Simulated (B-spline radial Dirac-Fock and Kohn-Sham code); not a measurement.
Method: configuration-average Dirac-Fock orbitals. Computed with a radial atomic solver.

**Question.** This computed X-ray form factor belongs to an atom or ion in its tabulated ground configuration. Which?

| sin θ/λ (Å⁻¹) | f₀ |
| --- | --- |
| 0.15 | 14.896 |
| 0.2 | 14.816 |
| 0.3 | 14.591 |
| 0.45 | 14.109 |
| 0.5 | 13.914 |
| 0.6 | 13.482 |
| 0.7 | 13.005 |
| 1.4 | 9.379 |
| 6 | 1.818 |

**Answer.** Sn³⁵⁺, with 15 electrons in [Ne] 3s2 3p3. f₀ tends to the number of electrons as s goes to zero, which the first rows give only roughly, and the rate of fall reflects the nuclear charge, 50.

**Question.** This computed X-ray form factor belongs to an atom or ion in its tabulated ground configuration. Which?

```
sin θ/λ (Å⁻¹)     f₀
         0.15  2.999
          0.2  2.999
          0.3  2.997
         0.45  2.993
          0.8  2.977
          1.1  2.957
            3  2.712
            5  2.347
            6  2.169
```

**Answer.** Rn⁸³⁺, with 3 electrons in [He] 2s1. f₀ tends to the number of electrons as s goes to zero, which the first rows give only roughly, and the rate of fall reflects the nuclear charge, 86.

**Question.** This computed X-ray form factor belongs to an atom or ion in its tabulated ground configuration. Which?

```
sin θ/λ (Å⁻¹)      f₀
          0.1  66.143
         0.15  63.998
          0.2  61.285
         0.25  58.219
          0.5  43.066
          0.8  30.629
          1.1  22.815
          1.8  14.914
            4   5.684
```

**Answer.** Ta⁵⁺, with 68 electrons in [Xe] 4f14. f₀ tends to the number of electrons as s goes to zero, which the first rows give only roughly, and the rate of fall reflects the nuclear charge, 73.

**Question.** This computed X-ray form factor belongs to an atom or ion in its tabulated ground configuration. Which?

```tsv
sin θ/λ (Å⁻¹)	f₀
0.25	44.905
0.35	43.892
0.4	43.277
0.5	41.857
0.6	40.223
0.7	38.425
1.2	28.754
1.6	22.409
2.5	15.052
```

**Answer.** Np⁴⁷⁺, with 46 electrons in [Kr] 4d10. f₀ tends to the number of electrons as s goes to zero, which the first rows give only roughly, and the rate of fall reflects the nuclear charge, 93.

**Question.** This computed X-ray form factor belongs to an atom or ion in its tabulated ground configuration. Which?

```tsv
sin θ/λ (Å⁻¹)	f₀
0.45	33.824
0.7	32.276
1.2	28.023
1.4	26.150
1.8	22.534
2	20.886
3	14.641
4	10.641
6	6.225
```

**Answer.** Rf⁶⁹⁺, with 35 electrons in [Ar] 3d10 4s2 4p5. f₀ tends to the number of electrons as s goes to zero, which the first rows give only roughly, and the rate of fall reflects the nuclear charge, 104.
